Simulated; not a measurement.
Results of the Gaussian-basis code of the program.

A structure relaxed at PBE0-D4/def2-TZVP, charge 0, multiplicity 1:

| atom | x (Å) | y (Å) | z (Å) |
| --- | --- | --- | --- |
| Si1 | 0.361 | 1.146 | 1.028 |
| C2 | -0.059 | -0.672 | 1.002 |
| C3 | -0.824 | -0.910 | -0.309 |
| Ga4 | 0.245 | -0.130 | -1.806 |
| H5 | 0.873 | 1.427 | -0.375 |
| H6 | -0.841 | 2.004 | 1.191 |
| H7 | 1.422 | 1.584 | 1.972 |
| H8 | 0.882 | -1.233 | 1.005 |
| H9 | -0.615 | -0.982 | 1.893 |
| H10 | -0.990 | -1.978 | -0.481 |
| H11 | -1.810 | -0.439 | -0.272 |
| H12 | 1.732 | -0.636 | -1.952 |
| H13 | -0.376 | 0.819 | -2.894 |

Problem. Give its formula and SMILES.

Solution. C2H9GaSi, `[SiH3]C[CH2][GaH2]`.

Problem. Point group (tolerance 0.08 Å, 0.16 Å for H)?

Solution. C1.

Problem. Summarise the bond lengths by kind.

Solution. 1 × C–Si 1.866 Å; 3 × H–Si 1.486 to 1.520 Å; 1 × C–C 1.536 Å; 4 × C–H 1.094 to 1.096 Å; 1 × C–Ga 1.998 Å; 2 × Ga–H 1.572 to 1.577 Å.

Wall-clock times of runs on this molecule (13 atoms): PBE0-D4/def2-TZVP relaxation, 65 s; PBE0-D4/def2-TZVP vibrational analysis, 3.8 min. They ran on 4 threads of Arm Neoverse V1. The hosts were shared, and the program was a development build.
